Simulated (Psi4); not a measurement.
C3H12AlNO, singlet, at a GFN2-xTB geometry (such geometries of metal compounds can be far from the true shape), atoms displaced at random by about 0.03 Å a coordinate; HF/STO-3G, gradient run with Psi4 1.11.

Here is a job for Psi4.
```
memory 2 GB

molecule mol {
0 1
Al   -1.257413    0.119828    0.577985
H    -1.602778   -1.269994    0.974664
H    -2.047280    0.843362   -0.549755
O    -0.780152    1.205380    1.831149
H    -0.499042    1.736613    2.496302
C     1.358897   -0.991463    0.407335
N     0.449155   -0.219952   -0.473731
C     1.047432    0.979284   -1.068434
C     0.088995   -1.209133   -1.569930
H     2.268846   -1.322446   -0.208523
H     0.940470   -1.782810    0.814522
H     1.773937   -0.285833    1.172246
H     0.225869    1.480327   -1.561825
H     1.924288    0.747215   -1.718097
H     1.385874    1.617668   -0.207988
H     0.883047   -1.409006   -2.242401
H    -0.402109   -2.018559   -1.177151
H    -0.694531   -0.629754   -2.182161
symmetry c1
no_reorient
no_com
}

set {
  basis sto-3g
  reference rhf
}

gradient('scf')
print_variables()
```

Write the output that Psi4 gives for this input, abridged.


```
gradient() will perform analytic gradient computation.

   => Loading Basis Set <=

    Name: STO-3G
    Role: ORBITAL
    Keyword: BASIS

         ---------------------------------------------------------
                                   SCF
               by Justin Turney, Rob Parrish, Andy Simmonett
                          and Daniel G. A. Smith
                              RHF Reference
         ---------------------------------------------------------

  ==> Geometry <==

    Molecular point group: c1
    Full point group: C1

    Geometry (in Angstrom), charge = 0, multiplicity = 1:

       Center              X                  Y                   Z               Mass
    ------------   -----------------  -----------------  -----------------  -----------------
         AL          -1.257413000000     0.119828000000     0.577985000000    26.981538530000
         H           -1.602778000000    -1.269994000000     0.974664000000     1.007825032230
         H           -2.047280000000     0.843362000000    -0.549755000000     1.007825032230
         O           -0.780152000000     1.205380000000     1.831149000000    15.994914619570
         H           -0.499042000000     1.736613000000     2.496302000000     1.007825032230
         C            1.358897000000    -0.991463000000     0.407335000000    12.000000000000
         N            0.449155000000    -0.219952000000    -0.473731000000    14.003074004430
         C            1.047432000000     0.979284000000    -1.068434000000    12.000000000000
         C            0.088995000000    -1.209133000000    -1.569930000000    12.000000000000
         H            2.268846000000    -1.322446000000    -0.208523000000     1.007825032230
         H            0.940470000000    -1.782810000000     0.814522000000     1.007825032230
         H            1.773937000000    -0.285833000000     1.172246000000     1.007825032230
         H            0.225869000000     1.480327000000    -1.561825000000     1.007825032230
         H            1.924288000000     0.747215000000    -1.718097000000     1.007825032230
         H            1.385874000000     1.617668000000    -0.207988000000     1.007825032230
         H            0.883047000000    -1.409006000000    -2.242401000000     1.007825032230
         H           -0.402109000000    -2.018559000000    -1.177151000000     1.007825032230
         H           -0.694531000000    -0.629754000000    -2.182161000000     1.007825032230

[...]
  @DF-RHF Final Energy:  -485.77333875068507
    Total Energy =                       -485.7733387506850704
[...]

  Nuclear repulsion =  331.148306788169805

  ==> Basis Set <==

  Basis Set: STO-3G
    Blend: STO-3G
    Number of shells: 32
    Number of basis functions: 46
    Number of Cartesian functions: 46
    Spherical Harmonics?: true
    Max angular momentum: 1

  ==> DFJKGrad: Density-Fitted SCF Gradients <==

    Gradient:                    1
    J tasked:                  Yes
    K tasked:                  Yes
    wK tasked:                  No
    Integrals threads:           1
    Schwarz Cutoff:          1E-12
    Fitting Condition:       1E-10

   => Auxiliary Basis Set <=

  Basis Set: (STO-3G AUX)
    Blend: DEF2-UNIVERSAL-JKFIT
    Number of shells: 235
    Number of basis functions: 723
    Number of Cartesian functions: 848
    Spherical Harmonics?: true
    Max angular momentum: 4

  -Total Gradient:
     Atom            X                  Y                   Z
    ------   -----------------  -----------------  -----------------
       1       -0.001932232015    -0.069897204369    -0.032242484714
       2       -0.002155939636    -0.004112443487     0.001012539074
       3       -0.014779817519     0.017494715372    -0.023299704252
       4        0.051221070506     0.109239189155     0.136845534604
       5       -0.033014402835    -0.056218681068    -0.076219164976
       6       -0.141453360486    -0.121782191384     0.052473357013
       7        0.025207257973     0.066627635985    -0.001031389777
       8       -0.033203566368    -0.025659405855    -0.029436343468
       9        0.055329603671    -0.125650868413     0.044448187731
      10        0.035224265968    -0.007706676015    -0.024940976112
      11        0.060270120551     0.094459124327    -0.050860155418
      12        0.015093231752     0.022160270825     0.010185153413
      13       -0.004678473197    -0.007921345708     0.014005007711
      14        0.021134058332    -0.005933413850    -0.007474032278
      15        0.006207251388     0.011635361577     0.025412042494
      16       -0.027034923359     0.014393071457     0.006388321094
      17        0.018826723407     0.058142087183    -0.026025585418
      18       -0.030260868133     0.030730774267    -0.019240306721

  Variable Map:
  ----------------------------------------------------------------------------
[...]
  Array Variable Map:
  ----------------------------------------------------------------------------
[...]
[...]
```
